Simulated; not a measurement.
Program: an electronic-structure code.

The input (input.yaml):

```yaml
accuracy: low
crystal:
  lattice:
    - [0.0, 5.43, 5.43]
    - [5.43, 0.0, 5.43]
    - [5.43, 5.43, 0.0]
  atoms:
    - { symbol: Si, position: [0.00856037, -0.03709041, 0.04423963] }
    - { symbol: Si, position: [0.1179817, 0.10604605, 0.12871087] }
    - { symbol: Si, position: [-0.0262071, 0.03835086, 0.50135761] }
    - { symbol: Si, position: [0.09184267, 0.12244062, 0.66700517] }
    - { symbol: Si, position: [0.0050519, 0.50653767, 0.00015864] }
    - { symbol: Si, position: [0.1095195, 0.58444637, 0.16595762] }
    - { symbol: Si, position: [-0.02767205, 0.54083007, 0.532834] }
    - { symbol: Si, position: [0.14955457, 0.66155121, 0.61469323] }
    - { symbol: Si, position: [0.51951702, -0.03225356, 0.03002743] }
    - { symbol: Si, position: [0.64538332, 0.09712925, 0.15121373] }
    - { symbol: Si, position: [0.45017821, 0.02482072, 0.50930946] }
    - { symbol: Si, position: [0.60693489, 0.12364809, 0.62355602] }
    - { symbol: Si, position: [0.49234662, 0.48267885, 0.00268969] }
    - { symbol: Si, position: [0.66484341, 0.61909206, 0.04126892] }
    - { symbol: Si, position: [0.5398189, 0.54173931, 0.41317645] }
    - { symbol: Si, position: [0.58926352, 0.6480619, 0.63931149] }
    - { symbol: Ti, position: [0.41326116, 0.35944176, 0.83635474] }
basis:
  ecutwfc: 420.0
kpoints:
  mp_grid: { grid: [2, 2, 2] }
hamiltonian:
  xc: pbe
  pseudopotentials: { kind: paw, paw: { folder: soft_1 } }
scf:
  occupations: { method: fermi_dirac, width: 0.02 }
  lower_state_search: "off"
  max_iter: 5
md:
  timestep: 2
  n_steps: 25
  ensemble: nve
  temperature: 1680.0
  initial_velocities: maxwell_boltzmann
  seed: 38383
```

Launched with:

```bash
$ dft run input.yaml --threads 1 --pin off --max-ram 3072MiB --backend cpu --events-out ev --progress --plain --runs-dir out
```

Problem. Does this input run?

Solution. The calculation stopped without meeting its thresholds.

```
[...]
Error: did not converge after 5 iterations: dr2 = 4.66e-3 (threshold 1.70e-8), under the density mixer `msr1`, which `scf.mixing.algorithm: auto` chose by the deck's other keys (type `scf.mixing.algorithm: msr1` to keep it); raise `scf.max_iter`, which need not help a stalled SCF, or adjust the mixing (`scf.mixing`) or, under a smearing, its width (`scf.occupations.width`, in either direction: another width is another result); this run sums exchange and correlation on more points than the dense …
```

The PBE dynamics run behind this (17 atoms in its input) lasted 6.6 s of wall time on one thread of Arm Neoverse V1, with a peak memory of 0.51 GiB. The host was shared with other jobs. The program was a development build.
